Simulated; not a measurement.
Consider the formal exchange of groups at the Se–Si bond: `C[Se][SiH2]O` + `CBF` → `C[Se]B(C)F` + silanol.

Gas-phase electronic energies from the program, PBE0-D4/def2-TZVP geometries. CCSD(T)/CBS adds triple-zeta CCSD(T) − MP2 to the extrapolated MP2 energy (def2 sets, frozen cores). This one scheme is used for every species. DFT in def2-TZVPP. For Se outer-core shells are correlated without core-valence functions, which leaves a few kJ/mol of doubt a bond. Scalar relativity is left out up to krypton. One conformer a species, not always the lowest.

```json
{"level": "ωB97X-V", "ΔE (kJ/mol)": "-3.3"}
{"level": "MP2/def2-QZVPP", "ΔE (kJ/mol)": "-4.2"}
{"level": "MP2/CBS(def2)", "ΔE (kJ/mol)": "-2.4"}
{"level": "CCSD/CBS(def2)", "ΔE (kJ/mol)": "-2.0"}
```

(1) What does CCSD(T)/CBS give? (Estimate.)

Largest T1 diagnostic among the species: 0.012.

Answers

(1) Computed: -3.5 kJ/mol. The listed levels differ from it by 0.2, -0.7, 1.1, 1.5 kJ/mol.

In def2-TZVPP, CCSD(T) changes the Hartree–Fock value by −10.1 kJ/mol (the triples alone add −1.6 kJ/mol) and MP2 changes it by −8.9 kJ/mol.

CCSD(T)/CBS has its own doubt, a few kJ/mol and more with outer-core shells, so smaller differences from it don't rank the levels.

Wall times of runs on species here (6 to 11 atoms): PBE0-D4/def2-TZVPP single point (4 runs), 1 to 6 s each; CCSD(T)/def2-TZVPP single point (4 runs), 5.5 s to 8.1 min each. They ran on 2 to 4 threads of AMD EPYC 7R13 or Arm Neoverse V2 (where recorded). Some hosts were shared, so the times are rough. The program was a development build.
